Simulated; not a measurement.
```yaml
crystal:
  periodic: [false, false, false]
  atoms:
    - {symbol: C, position_ang: [1.206330, -1.215973, 0.868612]}
    - {symbol: O, position_ang: [0.321992, -1.536840, -0.169328]}
    - {symbol: Ga, position_ang: [-0.769161, -0.351656, -0.927948]}
    - {symbol: F, position_ang: [-1.711562, -1.143273, -2.186322]}
    - {symbol: Ga, position_ang: [-1.075875, 2.044038, -0.455683]}
    - {symbol: H, position_ang: [2.237959, -1.419954, 0.561451]}
    - {symbol: H, position_ang: [1.158525, -0.160328, 1.179768]}
    - {symbol: H, position_ang: [0.988071, -1.827081, 1.751203]}
    - {symbol: H, position_ang: [-2.139936, 2.503129, 0.600011]}
    - {symbol: H, position_ang: [-0.216333, 3.107927, -1.221775]}
basis:
  gaussian: {orbitals: def2-TZVP, fitting: {mean_field: cc-pVTZ-jkfit}}
hamiltonian: {xc: {name: HF}}
correlation: {method: mp2, frozen_orbitals: {C: 9}}
scf: {lower_state_search: full}
output: {forces: true}
```

```sh
$ dft run in.yaml --threads 2 --pin off --events-out ev --progress --plain --max-ram 32768MiB --backend cpu
```

Problem. How does the program answer? (An estimate is asked.)

Solution. Computed: The input was rejected before any iteration.
```
Functional definition: HF
Error: "frozen_orbitals" has no count for O
```
